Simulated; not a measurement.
`[Cl][Zn][Br]` + H–F → `[F][Zn][Cl]` + HBr at 400 K and 1 bar (ligand exchange at a Zn–Br bond).

Program: an electronic-structure code. Geometries: PBE0-D4/def2-TZVP. ΔE: electronic, gas phase. CBS: MP2 limit from def2 TZ/QZ plus the TZ coupled-cluster correction, frozen cores. This one scheme is used for every species. For Br outer-core shells are correlated without core-valence functions, which leaves a few kJ/mol of doubt a bond. Scalar relativity is left out up to krypton.

```tsv
species	CCSD(T)/CBS energy (Eh)	H − E (kJ/mol)	S (J/(mol·K))
`[Cl][Zn][Br]`	-4811.59312	26.0	311.5
H–F	-100.39570	36.5	182.2
`[F][Zn][Cl]`	-2338.03728	27.3	287.2
HBr	-2573.91920	27.6	207.2
```

H − E and S are ideal-gas, rigid-rotor, harmonic terms from PBE0-D4/def2-TZVP. 1 Eh = 2625.50 kJ/mol, R = 8.31446 J/(mol·K).

Q: By hand: ΔE, ΔH, ΔS and ΔG.

A: ΔE = (-2338.03728) + (-2573.91920) − (-4811.59312) − (-100.39570) = 0.03234 Eh = 84.9 kJ/mol. Δ(H − E) = 27.3 + 27.6 − 26.0 − 36.5 = -7.6, so ΔH = 77.3 kJ/mol. ΔS = 287.2 + 207.2 − 311.5 − 182.2 = 0.7 J/(mol·K). ΔG = 77.3 − 400 × (0.7)/1000 = 77.0 kJ/mol.

Q: By hand: the equilibrium constant, and the temperature at which ΔG would vanish if ΔH and ΔS stayed fixed.

A: log₁₀ K = −ΔG/(RT ln 10) = -10.1. ΔG = 0 at ΔH/ΔS = 110429 K, far beyond where these terms or the molecules hold.

The number of gas molecules stays the same, so ΔS is small and ΔH decides. A doubt of 5 kJ/mol in ΔE shifts log₁₀ K by 0.7 here. These are equilibria of isolated gas molecules and say nothing of rates. Largest T1 diagnostic: 0.016 (customary marks: 0.02 for closed shells, 0.045 for open ones).

Wall-clock times of runs on species here (2 to 3 atoms): PBE0-D4/def2-TZVP relaxation (4 runs), 0.76 to 7 s each; PBE0-D4/def2-TZVP vibrational analysis (4 runs), 1.2 to 23 s each. They ran on 2 to 4 threads of various AMD EPYC and Arm Neoverse processors (where recorded). Some hosts were shared with other jobs. The program was a development build.
